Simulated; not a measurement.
`C=C(O)B[SiH3]` → `BC(=C)O` + `[SiH2]`  (silylene loss)

Gas-phase electronic energies from the program, PBE0-D4/def2-TZVP geometries. CCSD(T)/CBS adds triple-zeta CCSD(T) − MP2 to the extrapolated MP2 energy (def2 sets, frozen cores). This one scheme is used for every species. DFT in def2-TZVPP. B3LYP here is the variant with VWN-RPA as its local correlation; programs differ in this. Each species was taken in one conformer, which may not be the lowest.

`C=C(O)B[SiH3]`:

Cartesian coordinates in Å:
```
C -1.957 -0.047 1.243
C -0.798 0.317 0.663
O -0.313 1.565 0.919
B -0.072 -0.672 -0.259
Si 1.666 -0.255 -1.195
H -2.359 -1.031 1.053
H -2.506 0.621 1.901
H 0.513 1.682 0.439
H -0.577 -1.743 -0.421
H 2.169 1.122 -0.889
H 1.503 -0.345 -2.672
H 2.730 -1.213 -0.782
```

`BC(=C)O`:

```xyz
9

B     0.944    0.441   -0.730
C    -0.061   -0.141    0.272
C    -1.377   -0.109    0.000
O     0.348   -0.699    1.449
H     0.551    0.921   -1.748
H     2.120    0.414   -0.491
H    -2.118   -0.511    0.683
H    -1.714    0.330   -0.928
H     1.306   -0.645    1.493
```

`[SiH2]`:

```xyz
3

Si   -0.061   -0.552    0.445
H    -0.761   -0.139   -0.846
H     0.822    0.691    0.401
```

(1) Is it downhill or uphill in electronic energy at CCSD(T)/CBS, and by how much? (Estimate.)

(2) What do these levels give: PBE0-D4, B3LYP-D4, r2SCAN, SCS-MP2/def2-TZVPP, SCS-MP2/def2-QZVPP, CCSD/CBS(def2)? (An estimate is asked.)

Largest T1 diagnostic among the species: 0.014.

Results:

(1) The program gave: Uphill: ΔE = +2.29 eV.

(2) The program gave: PBE0-D4 2.49, B3LYP-D4 2.26, r2SCAN 2.53, SCS-MP2/def2-TZVPP 2.24, SCS-MP2/def2-QZVPP 2.28, CCSD/CBS(def2) 2.23 eV.

The D4 term adds +0.13 eV with B3LYP and +0.07 eV with PBE0; it sums over pairs of atoms, weighted by their polarisabilities, and B3LYP, whose exchange is more repulsive, gets the larger term. From PBE to PBE0 (25 % exact exchange), in def2-TZVPP and without D4, ΔE moves by +0.04 eV.

Wall-clock times of runs on species here (3 to 12 atoms): CCSD(T)/def2-QZVPP single point, 2.1 s on 2 threads; B3LYP-D4/def2-TZVPP single point (3 runs), 0.3 to 17 s each on 2 to 4 threads; PBE0-D4/def2-TZVP relaxation (3 runs), 1.3 to 92 s each on 2 to 4 threads; PBE0-D4/def2-TZVP vibrational analysis (2 runs), 0.9 s to 6.5 min each on 2 threads. They ran on Arm Neoverse V1 or Intel Xeon at 2.5 GHz (where recorded). Some hosts were shared with other jobs. The program was a development build.
